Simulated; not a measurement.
`BBBr` + `C=CC(C)Cl` → `C=CBBr` + `BC(C)Cl` at 298.15 K and 1 bar (formal exchange of groups at a B–B bond).

Computed with an electronic-structure code on PBE0-D4/def2-TZVP structures; ΔE is electronic, products minus reactants. CBS: MP2 limit from def2 TZ/QZ plus the TZ coupled-cluster correction, frozen cores. For Br outer-core shells are correlated without core-valence functions, which leaves a few kJ/mol of doubt a bond. Scalar relativity is left out up to krypton. One conformer a species, not always the lowest. Close contacts that the SMILES don't draw, and that count in the energies: Cl···B 2.13 Å in `BC(C)Cl`.

```csv
species,CCSD(T)/CBS energy (Eh),H − E (kJ/mol),S (J/(mol·K))
`BBBr`,-2624.69394,99.7,292.7
`C=CC(C)Cl`,-616.18658,280.3,325.1
`C=CBBr`,-2676.63535,162.6,309.6
`BC(C)Cl`,-564.27298,219.8,300.4
```

H − E and S are ideal-gas, rigid-rotor, harmonic terms from PBE0-D4/def2-TZVP, for one conformer and one mirror image of each species. 1 Eh = 2625.50 kJ/mol, R = 8.31446 J/(mol·K).

Q: By hand: ΔE, ΔH, ΔS and ΔG.

A: ΔE = (-2676.63535) + (-564.27298) − (-2624.69394) − (-616.18658) = -0.02781 Eh = -73.0 kJ/mol. Δ(H − E) = 162.6 + 219.8 − 99.7 − 280.3 = 2.4, so ΔH = -70.6 kJ/mol. ΔS = 309.6 + 300.4 − 292.7 − 325.1 = -7.8 J/(mol·K). ΔG = -70.6 − 298.15 × (-7.8)/1000 = -68.3 kJ/mol.

Q: By hand: the equilibrium constant, and the temperature at which ΔG would vanish if ΔH and ΔS stayed fixed.

A: log₁₀ K = −ΔG/(RT ln 10) = 12.0. ΔG = 0 at ΔH/ΔS = 9051 K, far beyond where these terms or the molecules hold.

The number of gas molecules stays the same, so ΔS is small and ΔH decides. A doubt of 5 kJ/mol in ΔE shifts log₁₀ K by 0.9 here. Other conformers and mirror images would add mixing entropy, several J/(mol·K) or more a flexible species. These are equilibria of isolated gas molecules and say nothing of rates. Largest T1 diagnostic: 0.011 (customary marks: 0.02 for closed shells, 0.045 for open ones).

Wall times of runs on species here (6 to 12 atoms): PBE0-D4/def2-TZVP relaxation (4 runs), 19 to 56 s each; PBE0-D4/def2-TZVP vibrational analysis (4 runs), 55 s to 4.3 min each. They ran on 2 to 4 threads of various Arm Neoverse and Intel Xeon processors. The hosts were shared with other jobs. The program was a development build.
